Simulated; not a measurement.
Ne4+, configuration [He] 2s2 2p2.

Calculated with a radial shooting solver on a logarithmic mesh with Libxc functionals: non-relativistic Kohn-Sham, BLYP, spin-polarised, spherical densities, point nucleus; open shells are filled with parallel spins first.

Energy parts (Ry):
part                      energy
total                 -241.44461
kinetic                241.12964
electron-nucleus      -534.56991
Hartree                 71.39305
exchange-correlation   -19.39738

Orbitals (lengths in bohr, moments of r in powers of bohr; r(max) is where P^2 peaks):
orbital  occ.  eigenvalue (Ry)  r(max)
1s up       1        -70.03964  0.1029
1s down     1        -69.84084  0.1027
2s up       1         -9.79044  0.6281
2s down     1         -9.32060  0.6347
2p up       2         -8.23392  0.5331
2p down     0         -7.72572  0.5419

The highest occupied level is 2p up at -112.03 eV. Virial ratio -V/T = 2.00131. Spin moment in Bohr magnetons: 2. For comparison, the ionisation energy in NIST's Atomic Spectra Database is 126.25 eV (measured). In exact Kohn-Sham theory the highest level is minus the ionisation energy, but local and semilocal functionals leave it too shallow, through self-interaction and a potential that decays too fast; potentials with the right tail come closer.

Timing: the calculation behind this needed 0.09 s of wall time on one thread (processor not recorded).
